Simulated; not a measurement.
Values are calculated unless marked as measured or tabulated.
How relativity changes the ionisation of the dubnium ion Db+ ([Rn] 5f14 6d2 7s2) to Db2+ ([Rn] 5f14 6d2 7s1). Spin-unpolarised spherical Kohn-Sham, PBE, point nucleus unless stated (finite: rms radius 5.9599 fm), a radial shooting solver on a logarithmic mesh with Libxc functionals. A level marked "c x" has the speed of light scaled by that factor and shares open shells by 2j + 1; other Dirac levels either fill j = l - 1/2 first or share by 2j + 1.

| level | E(Db+) (hartree) | E(Db2+) (hartree) | IE (eV) | HOMO | <r> HOMO (bohr) |
|---|---|---|---|---|---|
| non-rel. | -35130.2270 | -35129.7290 | 13.553 | 7s | 3.504 |
| scalar-rel. | -39519.3796 | -39518.7542 | 17.019 | 6d | 2.290 |
| scalar-rel., finite nucleus | -39447.9812 | -39447.3581 | 16.955 | 6d | 2.288 |
| Dirac, 2j+1 shares | -39792.7486 | -39792.1233 | 17.016 | 6d5/2 | 2.365 |
| Dirac, low j first | -39792.8073 | -39792.1887 | 16.831 | 6d3/2 | 2.219 |
| Dirac, 2j+1 shares, finite nucleus | -39718.9419 | -39718.3189 | 16.952 | 6d5/2 | 2.363 |
| Dirac, c x 100 | -35130.5521 | -35130.0540 | 13.553 | 7s1/2 | 3.504 |

NIST Atomic Spectra Database: 14 eV (theoretical). The relativistic part of the total energy of Db+ is -4589 hartree (Dirac, 2j+1 shares, finite nucleus), 13 % of the non-relativistic value. Spin polarisation and multiplet splitting of open shells are left out at every level.

Beside tabulated values, note that relativity, absent from the non-relativistic runs, is large for the heavy elements, and spin-unpolarised runs miss the spin-polarisation part of the exchange energy of open shells, and scalar-relativistic runs lack spin-orbit coupling.

Timing: 14 timed runs behind this took 0.12 to 0.2 s of wall time each (median 0.17 s), on one thread (processor not recorded).
